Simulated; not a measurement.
All-electron atom: the caesium ion Cs+ in [Xe]. Method: scalar-relativistic Kohn-Sham, PBEsol, spin-polarised, spherical densities, point nucleus; computed with a radial shooting solver on a logarithmic mesh with Libxc functionals.

Local quantities along the radius. ELF = 1/(1 + alpha^2) is the electron localisation function; alpha = (tau - tau_W)/tau_unif compares the Pauli kinetic energy density with that of the uniform gas (summed over spins); r v_xc is r times the local exchange-correlation potential of spin up (hartree bohr); 4 pi r^2 rho is in e/bohr. tau is taken from the large components.

| r (bohr) | ELF | alpha | r v_xc | 4 pi r^2 rho |
|---|---|---|---|---|
| 0.001841 | 0.999 | 0.02482 | -0.1198 | 6.277 |
| 0.002456 | 0.999 | 0.02669 | -0.1457 | 9.939 |
| 0.00325 | 0.999 | 0.02982 | -0.1775 | 15.21 |
| 0.004334 | 0.999 | 0.03516 | -0.2177 | 22.86 |
| 0.005735 | 0.998 | 0.04388 | -0.2641 | 32.72 |
| 0.007588 | 0.997 | 0.05912 | -0.3168 | 44.59 |
| 0.01012 | 0.992 | 0.08879 | -0.3750 | 57.34 |
| 0.01339 | 0.978 | 0.1485 | -0.4304 | 67.40 |
| 0.01772 | 0.926 | 0.2832 | -0.4779 | 71.81 |
| 0.02363 | 0.730 | 0.6089 | -0.5119 | 69.11 |
| 0.03127 | 0.418 | 1.181 | -0.5335 | 63.66 |
| 0.04137 | 0.327 | 1.435 | -0.5781 | 64.66 |
| 0.05518 | 0.529 | 0.9437 | -0.6986 | 77.92 |
| 0.07301 | 0.733 | 0.6039 | -0.8266 | 92.13 |
| 0.09737 | 0.689 | 0.6724 | -0.8924 | 88.50 |
| 0.1288 | 0.394 | 1.241 | -0.8866 | 71.44 |
| 0.1705 | 0.389 | 1.252 | -0.9698 | 69.35 |
| 0.2274 | 0.703 | 0.6498 | -1.158 | 79.47 |
| 0.3008 | 0.724 | 0.6180 | -1.181 | 63.36 |
| 0.398 | 0.270 | 1.645 | -0.9956 | 33.11 |
| 0.5309 | 0.397 | 1.232 | -1.090 | 28.23 |
| 0.7024 | 0.766 | 0.5520 | -1.266 | 30.73 |
| 0.9294 | 0.593 | 0.8283 | -1.181 | 19.11 |
| 1.24 | 0.267 | 1.659 | -0.9893 | 8.945 |
| 1.64 | 0.579 | 0.8529 | -1.030 | 6.326 |
| 2.188 | 0.819 | 0.4698 | -1.012 | 4.041 |
| 2.894 | 0.684 | 0.6803 | -0.8003 | 1.513 |
| 3.83 | 0.247 | 1.746 | -0.5003 | 0.2938 |
| 5.108 | 0.017 | 7.626 | -0.3370 | 0.02483 |
| 6.758 | 0.000 | 60.83 | -0.1342 | 0.0008268 |

On this mesh the ELF has minima near r = 0.041, 0.15, 0.46, 1.2 bohr, which separate the shells, and maxima near 0.084 (0.75), 0.26 (0.76), 0.70 (0.77), 2.2 (0.82).

Self-consistent cycle (total energy in hartree, residual of the potential): 1: -7783.043177, 3e+00; 2: -7783.497332, 2e+00; 3: -7783.655470, 4e-01; 4: -7783.664995, 2e-02; 5: -7783.665430, 9e-03; 6: -7783.665805, 1e-03; 7: -7783.665782, 4e-04; 8: -7783.665782, 5e-05; 9: -7783.665782, 4e-06; 10: -7783.665782, 2e-06; 11: -7783.665782, 2e-07; 12: -7783.665782, 4e-09.

Time and hardware: the calculation behind this needed 0.29 s of wall time on one thread (processor not recorded).
